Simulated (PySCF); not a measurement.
```xyz
3
charge -1 multiplicity 1, angstrom
At    0.0000    0.0000    0.0000
F     0.0000    0.0000    2.1700
F     0.0000    0.0000   -2.1700
```

All numbers come from PBE0 in PySCF with At def2-TZVPD with ECP60, F def2-TZVPD; scalar-relativistic core potentials, no spin–orbit coupling; density-fitted integrals.

This geometry of AtF₂⁻ is a stationary point at this level.

Task: What is the point group?

Result: D∞h.

Task: Is it a minimum?

Result: Yes: all harmonic wavenumbers are real.

Task: List the harmonic modes with their infrared intensities.

Result: 
| symmetry | ω (cm⁻¹) | IR (km/mol, summed over degenerate members) |
| --- | --- | --- |
| πu | 160 | 27.2 |
| σu+ | 397 | 310 |
| σg+ | 439 | 0.0 |

Task: What are the dipole moment and the gap between the highest occupied and lowest empty levels?

Result: 0.00 D about the centre of mass and 5.20 eV.

Task: Give the ideal-gas entropy at 298.15 K and 1 bar by parts.

Result: translation 177.6, rotation 66.5, vibration 28.8, spin 0.0; total 273.0 J/(mol K).

In D∞h the vibrations span πu + σu+ + σg+. The σg+ mode carries no infrared intensity, as symmetry demands. With a centre of inversion only u modes can be infrared active and only g modes Raman active.

Only a few start shapes were tried, so a lower isomer may exist. The lowest empty level of this anion is unbound, so it and the gap depend on the basis. With an element this heavy the missing spin–orbit coupling can shift these numbers.

Time and hardware: the PySCF run behind this (3 atoms in its input) took 25 s of wall time on 4 threads (processor not recorded).
